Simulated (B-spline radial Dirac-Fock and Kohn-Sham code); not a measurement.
## Electron momentum distribution of Th³⁺: Compton profiles

System: thorium as Th³⁺, 1s2 2s2 2p6 3s2 3p6 3d10 4s2 4p6 4d10 4f14 5s2 5p6 5d10 5f1 6s2 6p6, inside a Watson sphere of charge -3 and radius 2.4 Å (a model of the Madelung potential; inside it an electron's potential energy is raised by 18.0 eV).

Input of the calculation (task.json; shells as n, l, electrons):

```json
{"items": [{
  "Z": 90,
  "q": 3,
  "cfg": [[1, 0, 2], [2, 0, 2], [2, 1, 6], [3, 0, 2], [3, 1, 6], [3, 2, 10], [4, 0, 2], [4, 1, 6], [4, 2, 10], [4, 3, 14], [5, 0, 2], [5, 1, 6], [5, 2, 10], [5, 3, 1], [6, 0, 2], [6, 1, 6]],
  "A": 232,
  "rrms": 5.7848,
  "watson": [-3, 2.4],
  "do": ["scatter"],
  "s": [0.0, 0.05, 0.1, 0.15, 0.2, 0.25, 0.3, 0.35, 0.4, 0.45, 0.5, 0.6, 0.7, 0.8, 0.9, 1.0, 1.1, 1.2, 1.4, 1.6, 1.8, 2.0, 2.5, 3.0, 3.5, 4.0, 5.0, 6.0],
  "pz": [0, 0.1, 0.15, 0.21, 0.3, 0.44, 0.64, 0.93, 1.3, 2.0, 2.8, 4.1, 6.0, 8.6, 13.0, 18.0, 26.0, 38.0, 55.0, 80.0, 120.0],
  "hv_scatter": [2000, 5000, 8047.8, 17479.3, 20000, 50000, 200000, 500000]
}]}
```

Command: `python xray_run.py task.json out`

Model: the impulse approximation on configuration-average Dirac-Fock orbitals. Program: a radial finite-basis atomic code. pz is in atomic units of momentum; subshell profiles are per electron, for a selection of subshells; open shells are spread over both j values by their weights.

```
  pz   J total   J 3s1/2   J 6s1/2   J 6p3/2
0.64     8.793    0.0599     0.292     0.367
0.93     7.686    0.0594     0.143     0.240
 1.3     6.460    0.0585    0.0611    0.0978
   2     5.186    0.0562    0.0480    0.0235
 2.8     4.086    0.0525    0.0248    0.0201
 4.1     2.828    0.0448   0.00558   0.00494
   6     2.075    0.0322   0.00394   0.00203
 8.6     1.341    0.0174  0.000753  0.000821
  13    0.6703   0.00599  0.000460  0.000201
  18    0.3671   0.00463  9.13e-05  0.000117
  26    0.1668   0.00330  5.34e-05  1.72e-05
  38   0.06515  0.000681  1.36e-05  1.24e-05
  55   0.02371  0.000147  1.85e-06  4.67e-06
  80  0.008289  0.000124  1.53e-06    < 1e-6
 120  0.002478  4.94e-05    < 1e-6    < 1e-6
```

Question: What is the peak value J(0), and which subshell contributes most to it?

Answer: J(0) = 9.903. The 6p3/2 subshell gives the largest part, 18 %.

Mean momentum ⟨p⟩ by subshell (a.u.): 1s1/2 107, 2s1/2 38.0, 2p1/2 49.4, 2p3/2 40.3, 3s1/2 18.9, 3p1/2 22.5, 3p3/2 19.8, 3d3/2 23.8, 3d5/2 22.9, 4s1/2 10.1, 4p1/2 11.3, 4p3/2 10.2, 4d3/2 11.4, 4d5/2 11.1, 4f5/2 12.0, 4f7/2 11.9, 5s1/2 4.90, 5p1/2 5.27, 5p3/2 4.75, 5d3/2 4.76, 5d5/2 4.60, 5f5/2 3.25, 5f7/2 3.18, 6s1/2 2.07, 6p1/2 2.12, 6p3/2 1.87.
